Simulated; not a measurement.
All-electron atom: Ac LXXXIII in [He] 2s2 2p3. Calculated with a radial shooting solver on a logarithmic mesh with Libxc functionals: scalar-relativistic Kohn-Sham, PBE, spin-polarised, spherical densities, finite nucleus; open shells are filled with parallel spins first (spin-orbit coupling, left out, can overturn this in heavy ions); Fermi nuclear charge, rms radius 5.6697 fm.

Radial electron density D(r) = 4 pi r^2 rho(r):

```
   r/bohr * D(r) (the largest magnitude, 120, reaches the edge; | marks zero)
 0.001463 |             *
 0.001637 |               *
 0.001816 |                 *
 0.002015 |                   *
 0.002236 |                     *
 0.002501 |                        *
 0.002775 |                           *
 0.003079 |                              *
 0.003417 |                                  *
 0.003821 |                                     *
  0.00424 |                                        *
 0.004705 |                                            *
 0.005221 |                                              *
 0.005839 |                                                 *
 0.006479 |                                                   *
  0.00719 |                                                     *
 0.007978 |                                                      *
 0.008923 |                                                      *
 0.009901 |                                                     *
  0.01099 |                                                    *
  0.01219 |                                                 *
  0.01363 |                                              *
  0.01513 |                                          *
  0.01679 |                                       *
  0.01863 |                                    *
  0.02083 |                                  *
  0.02312 |                                *
  0.02565 |                                *
  0.02846 |                                 *
  0.03184 |                                   *
  0.03533 |                                     *
   0.0392 |                                       *
  0.04349 |                                        *
  0.04865 |                                        *
  0.05398 |                                     *
   0.0599 |                                 *
  0.06646 |                            *
  0.07434 |                     *
  0.08249 |               *
  0.09153 |          *
   0.1016 |      *
   0.1136 |  *
    0.126 | *
   0.1399 |*
   0.1552 *
   0.1736 *
   0.1926 *
   0.2137 *
   0.2371 *
   0.2652 *
```

D(r) has 2 maxima, at r = 0.00850, 0.0446 bohr, and minima at 0.0246 bohr, inside which lie 2.15 electrons.

Cost: the calculation behind this needed 0.07 s of wall time on one thread (processor not recorded).
